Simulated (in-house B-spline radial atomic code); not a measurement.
How numerical settings move a run on neutral berkelium, [Rn] 5f9 7s2. Computed with a B-spline radial code for spherical atoms: Dirac-Kohn-Sham PBE, spherical fractional occupations, Fermi nucleus of rms radius 5.81532 fm.

Command:
```bash
python run_scf.py task.json out
```
Settings of the sound reference run:
```
Z                97
electrons        97
configuration    [Rn] 5f9 7s2
hamiltonian      dirac
method           pbe,pbe
spin_polarised   False
nucleus          fermi
rms_radius       5.815319
mass_number      247
atomic_mass      247.0703
speed_of_light   137.036
knot_spacing     0.22
spline_order     8
gauss_points     12
box_radius       50
max_iterations   70
damping          0.5
damped_steps     3
diis_vectors     10
tolerance        1e-08
start            Thomas-Fermi
```

Time taken, with all properties: 3.2 s on 1 thread of Intel(R) Xeon(R) Platinum 8259CL CPU @ 2.50GHz, with other jobs on the host.

It converges in 13 iterations to -32199.082100 hartree, with 5f7/2 at -2.85875 eV. The other runs change the listed settings, some to values that make no sense; their results aren't properties of the atom or ion. Radii are in bohr (the nuclear one in fm), a minus after a letter asks for a j subshell, and «unchanged» means within 1e-8 hartree. The run stops when the residual is below 10 × tolerance × max(1, Z/10), or a noise floor if that is larger, and the energy moves by less than 1e-8 × √|E| hartree; so very loose and very tight tolerances often act alike.

| changed settings | outcome |
| --- | --- |
| first_knot = 0.00103 | converged in 13 iterations, energy +1.39e+00 hartree from the reference, 5f7/2 level -1.2e-03 eV |
| first_knot = 0.00309 | converged in 13 iterations, energy +1.20e+01 hartree from the reference, 5f7/2 level -1.2e-02 eV |
| first_knot = 0.0309 | converged in 13 iterations, energy +3.41e+02 hartree from the reference, 5f7/2 level -5.7e-01 eV |
| electrons = 100, configuration = [Rn] 5f9 7s2 8s3, max_iterations = 75 | stopped with error: shell 8s holds at most 2 electrons |
| max_iterations = 5, start = bare nucleus | not converged after 5 iterations, last residual 9.3e-01, last energy +8.92e+01 hartree from the reference |
| electrons = 98, configuration = [Rn] 5f9 7s2 8s-1, max_iterations = 50 | stopped with error: j subshells need the Dirac Hamiltonian and l > 0 |
| damping = 0 | converged in 15 iterations, energy unchanged, 5f7/2 level -3.3e-05 eV |
| spline_order = 6, gauss_points = 5, first_knot = 0.00309, max_iterations = 100, damped_steps = 0 | converged in 12 iterations, energy +8.68e+01 hartree from the reference, 5f7/2 level -8.0e-02 eV |
| max_iterations = 3, damping = 0.2 | not converged after 3 iterations, last residual 6.9e-01, last energy +3.48e+01 hartree from the reference |
| first_knot = 0.0103 | converged in 13 iterations, energy +3.52e+01 hartree from the reference, 5f7/2 level -5.2e-02 eV |
| damping = 0.8 | converged in 14 iterations, energy unchanged, 5f7/2 level +7.6e-06 eV |
| first_knot = 0.000103 | converged in 13 iterations, energy -6.74e-05 hartree from the reference, 5f7/2 level +9.1e-07 eV |
| spline_order = 5, gauss_points = 4, box_radius = 5, max_iterations = 75 | converged in 10 iterations, energy +2.96e-01 hartree from the reference, 5f7/2 level +3.9e+00 eV (the program warns: 5f7/2 has a positive eigenvalue: unbound, held by the box; 7s1/2 has a positive eigenvalue: unbound, held by the box) |

Task: What happens with max_iterations = 60, diis_vectors = 20, tolerance = 0.001?

Result: Converged in 12 iterations, energy unchanged, 5f7/2 level +2.9e-04 eV.

Task: What happens with start = bare nucleus?

Result: Converged in 15 iterations, energy unchanged, 5f7/2 level +1.2e-04 eV.

Task: What happens with damping = 0.95?

Result: Converged in 28 iterations, energy unchanged, 5f7/2 level +1.1e-04 eV.

Task: What happens with method = hf, spin_polarised = True?

Result: Stopped with error: spin polarisation is not served with the Dirac Hamiltonian.
